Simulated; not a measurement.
Stepwise reaction of `CN[SiH2]NC` with methanol, as a gas-phase model of exchange steps in deposition or etching. ΔE in kJ/mol.

Computed with an electronic-structure code on PBE0-D4/def2-TZVP structures; ΔE is electronic, products minus reactants. CBS: MP2 limit from def2 TZ/QZ plus the TZ coupled-cluster correction, frozen cores. This one scheme is used for every species. DFT in def2-TZVPP. B3LYP here is the variant with VWN-RPA as its local correlation; programs differ in this. One conformer a species, not always the lowest.

| step | reaction | PBE-D4 | B3LYP-D4 | ωB97M-V | CCSD(T)/CBS |
| --- | --- | --- | --- | --- | --- |
| 1 | `CN[SiH2]NC` + CH₃OH → `CN[SiH2]OC` + CH₃NH₂ | -42.3 | -47.0 | -46.7 | -46.2 |

Problem. Give the row of step 2, `CN[SiH2]OC` + CH₃OH → `CO[SiH2]OC` + CH₃NH₂. (Estimate.)

Solution. Computed: 
| step | reaction | PBE-D4 | B3LYP-D4 | ωB97M-V | CCSD(T)/CBS |
| --- | --- | --- | --- | --- | --- |
| 2 | `CN[SiH2]OC` + CH₃OH → `CO[SiH2]OC` + CH₃NH₂ | -39.3 | -45.5 | -44.3 | -44.8 |

Problem. By hand: ΔE of the 2 steps together at CCSD(T)/CBS.

Solution. (-46.2) + (-44.8) = -91.0 kJ/mol, or -45.5 kJ/mol a step.

In ΔE the steps differ by no more than 1.4 kJ/mol. All are downhill at CCSD(T)/CBS. PBE-D4 differs from CCSD(T)/CBS by 3.9 to 5.5 kJ/mol a step. Isolated molecules leave out the surface, adducts and barriers. Largest T1 diagnostic: 0.011.

Wall times of runs on species here: PBE0-D4/def2-TZVP relaxation (5 runs), 4.4 to 53 s each. They ran on 2 to 4 threads of various AMD EPYC, Arm Neoverse and Intel Xeon processors (where recorded), plus one NVIDIA H100 GPU for one of the runs. Some shared hosts and GPUs; development build.
